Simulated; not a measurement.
CH$_{4}$N (SMILES [CH2-]N), charge -1, singlet, at a GFN2-xTB geometry (a gas-phase anion, which may not be bound at this level).

Here is a job for the program.
Input:
```yaml
crystal:
  periodic: [false, false, false]
  atoms:
    - {symbol: C, position_ang: [-0.08198403, 0.82858640, -0.00681169]}
    - {symbol: N, position_ang: [0.04689124, -0.73190230, 0.00619811]}
    - {symbol: H, position_ang: [-0.49812098, -1.02854792, 0.82390464]}
    - {symbol: H, position_ang: [-0.50963896, -1.04302318, -0.79826373]}
    - {symbol: H, position_ang: [0.59202741, 1.11962037, 0.87526805]}
    - {symbol: H, position_ang: [0.57939804, 1.10374838, -0.90342560]}
basis:
  gaussian:
    orbitals: 6-31G*
total_charge: -1
magnetization: {spin_polarized: false}
correlation: {method: mp2, electrons: outside_noble_gas}
accuracy: high
```

**Question.** Give the number of basis functions at the level MP2/6-31G*.

**Answer.** 38

**Question.** Give the MP2 correlation energy at the level MP2/6-31G*.

**Answer.** -0.2999 Eh

**Question.** What total energy does MP2/6-31G* give?

**Answer.** -94.7786 Eh

A gas-phase anion may not be bound at this level; its values then depend on the basis.
